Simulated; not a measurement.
Ionisation ladder of einsteinium, from Es XLV to Es LXVI. Each ion is in the ground configuration listed by NIST, and IE = E(next ion) - E(this ion). All-electron calculation, scalar-relativistic Kohn-Sham, PBE, spin-unpolarised, spherical densities, point nucleus. Program: a radial shooting solver on a logarithmic mesh with Libxc functionals.

species        configuration  E (hartree)  IE, Delta-SCF (eV)  -e(HOMO) (eV)  HOMO  IE, NIST (eV)    kind  error (eV)
Es XLV         [Kr] 4d10 4f9  -32682.3585              2215.0         2176.6    4f           2130  theory       +85.0
Es XLVI        [Kr] 4d10 4f8  -32600.9590              2294.3         2255.4    4f           2220  theory       +74.3
Es XLVII       [Kr] 4d10 4f7  -32516.6462              2374.6         2335.2    4f           2300  theory       +74.6
Es XLVIII      [Kr] 4d10 4f6  -32429.3826              2455.9         2416.1    4f           2410  theory       +45.9
Es XLIX        [Kr] 4d10 4f5  -32339.1309              2538.2         2497.9    4f           2490  theory       +48.2
Es L           [Kr] 4d10 4f4  -32245.8540              2621.5         2580.8    4f           2580  theory       +41.5
Es LI          [Kr] 4d10 4f3  -32149.5152              2705.8         2664.6    4f           2680  theory       +25.8
Es LII         [Kr] 4d10 4f2  -32050.0783              2791.1         2749.4    4f           2760  theory       +31.1
Es LIII        [Kr] 4d10 4f1  -31947.5071              2877.4         2835.3    4f           2850  theory       +27.4
Es LIV             [Kr] 4d10  -31841.7659              3330.8         3293.6    4d           3294  theory       +36.8
Es LV               [Kr] 4d9  -31719.3614              3411.3         3373.8    4d           3370  theory       +41.3
Es LVI              [Kr] 4d8  -31593.9985              3492.4         3454.6    4d           3449  theory       +43.4
Es LVII             [Kr] 4d7  -31465.6560              3574.0         3535.9    4d           3535  theory       +39.0
Es LVIII            [Kr] 4d6  -31334.3133              3656.2         3617.9    4d           3616  theory       +40.2
Es LIX              [Kr] 4d5  -31199.9499              3739.0         3700.3    4d           3694  theory       +45.0
Es LX               [Kr] 4d4  -31062.5456              3822.2         3783.3    4d           3866  theory       -43.8
Es LXI              [Kr] 4d3  -30922.0808              3906.0         3866.9    4d           3947  theory       -41.0
Es LXII             [Kr] 4d2  -30778.5365              3990.3         3950.9    4d           4038  theory       -47.7
Es LXIII            [Kr] 4d1  -30631.8940              4075.1         4035.5    4d           4120  theory       -44.9
Es LXIV                 [Kr]  -30482.1356              4578.6         4540.4    4p           4456  theory      +122.6
Es LXV     [Ar] 3d10 4s2 4p5  -30313.8757              4663.0         4624.7    4p           4537  theory      +126.0
Es LXVI    [Ar] 3d10 4s2 4p4  -30142.5123              4747.7         4709.2    4p           4620  theory      +127.7

Reference values: NIST Atomic Spectra Database (exp. = measured, semi-emp. = semi-empirical, theory = theoretical value adopted there). The ionisation energy per charge of the ion left behind rises most, in proportion, at Es LIV ([Kr] 4d10), from 54.290 to 61.681 eV. Spin polarisation and multiplet splitting are left out, so open shells lie too high by an amount that depends on their filling. Spin-orbit splitting is averaged out at the scalar-relativistic level.

Beside tabulated values, note that spin-unpolarised runs miss the spin-polarisation part of the exchange energy of open shells, and scalar-relativistic runs lack spin-orbit coupling.

Cost: 23 timed runs behind this took 0.09 to 0.13 s of wall time each (median 0.11 s), on one thread (processor not recorded).
